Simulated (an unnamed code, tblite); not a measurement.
Cost and result up the ladder for `c1coc(-c2ccc(-c3ccc(-c4ccc(-c5ccc(-c6ccc(-c7ccc(-c8ccco8)o7)o6)o5)o4)o3)o2)c1` (58 atoms). Charge 0, multiplicity 1. Geometry: PBE-D4/def2-SVP.

Cartesian coordinates in Å:
```
C 7.208 8.218 -0.940
C 8.219 8.616 -0.096
O 8.267 7.813 1.005
C 7.271 6.882 0.869
C 7.130 5.920 1.924
C 7.815 5.711 3.114
C 7.202 4.591 3.738
C 6.176 4.180 2.891
C 5.219 3.116 2.979
C 4.994 2.136 3.942
C 3.900 1.358 3.479
C 3.519 1.906 2.259
C 2.495 1.570 1.318
C 2.111 2.117 0.098
C 1.016 1.336 -0.364
C 0.794 0.359 0.600
C -0.149 -0.710 0.715
C -0.357 -1.681 1.689
C -1.450 -2.470 1.242
C -1.847 -1.936 0.021
C -2.880 -2.295 -0.901
C -3.293 -1.778 -2.124
C -4.386 -2.581 -2.552
C -4.577 -3.543 -1.566
C -5.502 -4.624 -1.412
C -5.678 -5.577 -0.416
C -6.768 -6.391 -0.828
C -7.194 -5.887 -2.050
C -8.241 -6.275 -2.953
C -8.674 -5.780 -4.173
C -9.770 -6.609 -4.570
C -9.926 -7.546 -3.573
O -9.004 -7.352 -2.587
O -6.425 -4.812 -2.407
O -3.661 -3.369 -0.562
O -1.055 -0.865 -0.301
O 1.694 0.501 1.624
O 4.320 2.974 1.956
O 6.135 4.991 1.788
C 6.587 7.090 -0.319
H 6.940 8.680 -1.896
H 8.963 9.418 -0.133
H 8.658 6.305 3.480
H 7.472 4.131 4.694
H 5.559 2.003 4.871
H 3.434 0.496 3.966
H 2.577 2.979 -0.388
H 0.446 1.460 -1.290
H 0.222 -1.793 2.611
H -1.908 -3.331 1.740
H -2.849 -0.919 -2.637
H -4.974 -2.482 -3.470
H -5.080 -5.664 0.497
H -7.204 -7.249 -0.306
H -8.248 -4.924 -4.707
H -10.371 -6.525 -5.482
H -10.616 -8.381 -3.422
H 5.744 6.495 -0.684
```

The unnamed code on 2 threads of AMD EPYC 7R13 on a shared host and a share (18 GiB) of an NVIDIA H100 80GB HBM3; xTB runs through tblite. Times are rough, summed over both states, and most runs start from the orbitals of an earlier one. PBE0-D4/def2-SVP serves as the yardstick here, not as an exact answer. The other state is a triplet.

The xTB rows come from tblite. Single mean-field runs in def2-SVP are fitted with def2-universal-jkfit.

xTB has no spin-polarisation term.

| level | functions | wall time |
| --- | --- | --- |
| GFN2-xTB | 178 | – |
| GFN1-xTB | 196 | – |
| PBE-D4/def2-SVP (with forces) | 650 | 25 s |
| PBE0-D4/def2-SVP (with forces) | 650 | 36 s |

Q: Estimate what each level gives for the vertical triplet (eV).

A: 
```csv
level,vertical triplet (eV),difference from PBE0-D4/def2-SVP (eV)
GFN2-xTB,1.78,-0.08
GFN1-xTB,1.73,-0.13
PBE-D4/def2-SVP (with forces),1.55,-0.31
PBE0-D4/def2-SVP (with forces),1.86,0.00
```
